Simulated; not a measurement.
Consider the hydrogenolysis of a C–Ge bond: `NC#[C][GeH3]` + H₂ → `C#CN` + GeH₄.

Gas-phase electronic energies from the program, PBE0-D4/def2-TZVP geometries. CCSD(T)/CBS is the MP2 limit (def2-TZVPP, def2-QZVPP) plus CCSD(T) − MP2 in def2-TZVPP, frozen cores. This one scheme is used for every species. DFT in def2-TZVPP. HSE06 is defined as in plane-wave codes. For Ge outer-core shells are correlated without core-valence functions, which leaves a few kJ/mol of doubt a bond. Scalar relativity is left out up to krypton. One conformer a species, not always the lowest.

```json
{"level": "BLYP-D4", "ΔE (kcal/mol)": "0.2", "difference from CCSD(T)/CBS": "-0.5"}
{"level": "BHLYP-D4", "ΔE (kcal/mol)": "-0.9", "difference from CCSD(T)/CBS": "-1.6"}
{"level": "CAM-B3LYP-D4", "ΔE (kcal/mol)": "-1.4", "difference from CCSD(T)/CBS": "-2.1"}
{"level": "PBE", "ΔE (kcal/mol)": "-0.6", "difference from CCSD(T)/CBS": "-1.3"}
{"level": "HSE06", "ΔE (kcal/mol)": "-0.9", "difference from CCSD(T)/CBS": "-1.6"}
{"level": "MP2/def2-SVP", "ΔE (kcal/mol)": "0.5", "difference from CCSD(T)/CBS": "-0.2"}
{"level": "HF/def2-TZVPP", "ΔE (kcal/mol)": "-3.2", "difference from CCSD(T)/CBS": "-3.9"}
{"level": "CCSD/def2-TZVPP", "ΔE (kcal/mol)": "0.1", "difference from CCSD(T)/CBS": "-0.6"}
{"level": "SCS-MP2/def2-QZVPP", "ΔE (kcal/mol)": "1.7", "difference from CCSD(T)/CBS": "1.0"}
{"level": "CCSD/CBS(def2)", "ΔE (kcal/mol)": "-0.4", "difference from CCSD(T)/CBS": "-1.1"}
{"level": "CCSD(T)/CBS", "ΔE (kcal/mol)": "0.7", "difference from CCSD(T)/CBS": "0"}
```

Largest T1 diagnostic among the species: 0.012.

At CCSD(T), def2-SVP lies −2.1 kcal/mol from the extrapolated value and def2-TZVPP +0.5 kcal/mol. In def2-TZVPP, CCSD(T) changes the Hartree–Fock value by +4.4 kcal/mol (the triples alone add +1.1 kcal/mol) and MP2 changes it by +6.4 kcal/mol.

CCSD(T)/CBS has its own doubt, a few kJ/mol and more with outer-core shells, so smaller differences from it don't rank the levels.

Wall times of runs on species here (2 to 9 atoms): CCSD(T)/def2-SVP single point (4 runs), 0.1 to 7 s each; PBE0-D4/def2-TZVPP single point (4 runs), 0.05 to 3.4 s each; CAM-B3LYP-D4/def2-TZVPP single point (4 runs), 0.1 to 4.3 s each; CCSD(T)/def2-TZVPP single point (4 runs), 0.1 s to 2.3 min each; PBE0-D4/def2-TZVP vibrational analysis (4 runs), 0.15 s to 2.7 min each; CCSD(T)/def2-QZVPP single point (3 runs), 0.15 s to 2.9 min each. They ran on 2 threads of Arm Neoverse V1 (where recorded). Some hosts were shared, and the program was a development build.
